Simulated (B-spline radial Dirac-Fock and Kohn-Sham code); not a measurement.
**X-ray scattering factor of Rn⁸⁰⁺**

System: Rn⁸⁰⁺, [He] 2s2 2p2.

Input file task.json (cfg lists n, l and occupation; rrms is the nuclear radius in fm):

```json
{"items": [{
  "Z": 86,
  "q": 80,
  "cfg": [[1, 0, 2], [2, 0, 2], [2, 1, 2]],
  "A": 222,
  "rrms": 5.6915,
  "do": ["scatter"],
  "s": [0.0, 0.05, 0.1, 0.15, 0.2, 0.25, 0.3, 0.35, 0.4, 0.45, 0.5, 0.6, 0.7, 0.8, 0.9, 1.0, 1.1, 1.2, 1.4, 1.6, 1.8, 2.0, 2.5, 3.0, 3.5, 4.0, 5.0, 6.0],
  "pz": [0, 0.1, 0.2, 0.3, 0.4, 0.5, 0.6, 0.8, 1.0, 1.2, 1.4, 1.6, 1.8, 2.0, 2.5, 3.0, 4.0, 5.0, 7.0, 10.0, 15.0, 20.0, 30.0, 40.0, 60.0, 100.0],
  "hv_scatter": [1000, 5000, 8047.8, 10000, 20000, 50000, 100000, 200000]
}]}
```

Run with: `python xray_run.py task.json out`

Level of theory: configuration-average Dirac-Fock orbitals; a radial finite-basis atomic code. f₀ is the Fourier transform of the spherical electron density, S the Waller-Hartree incoherent function, and s = sin θ/λ.

| s (Å⁻¹) | f₀ | S |
| --- | --- | --- |
| 0 | 6.000 | 0.000 |
| 0.05 | 6.000 | 0.000 |
| 0.1 | 5.999 | 0.002 |
| 0.15 | 5.997 | 0.004 |
| 0.2 | 5.995 | 0.007 |
| 0.25 | 5.992 | 0.012 |
| 0.3 | 5.989 | 0.017 |
| 0.35 | 5.985 | 0.023 |
| 0.4 | 5.980 | 0.029 |
| 0.45 | 5.975 | 0.037 |
| 0.5 | 5.969 | 0.046 |
| 0.6 | 5.956 | 0.066 |
| 0.7 | 5.940 | 0.089 |
| 0.8 | 5.921 | 0.116 |
| 0.9 | 5.901 | 0.147 |
| 1 | 5.878 | 0.180 |
| 1.1 | 5.852 | 0.217 |
| 1.2 | 5.825 | 0.257 |
| 1.4 | 5.764 | 0.345 |
| 1.6 | 5.695 | 0.444 |
| 1.8 | 5.617 | 0.553 |
| 2 | 5.533 | 0.671 |
| 2.5 | 5.296 | 0.995 |
| 3 | 5.027 | 1.348 |
| 3.5 | 4.737 | 1.711 |
| 4 | 4.436 | 2.070 |
| 5 | 3.836 | 2.728 |
| 6 | 3.283 | 3.270 |

f₀ starts at the number of electrons, 6. The sum of ⟨r²⟩ over the electrons is 0.01686 bohr².

Values without a named source are computed, but for edge energies of neutral atoms, which are taken from tables.
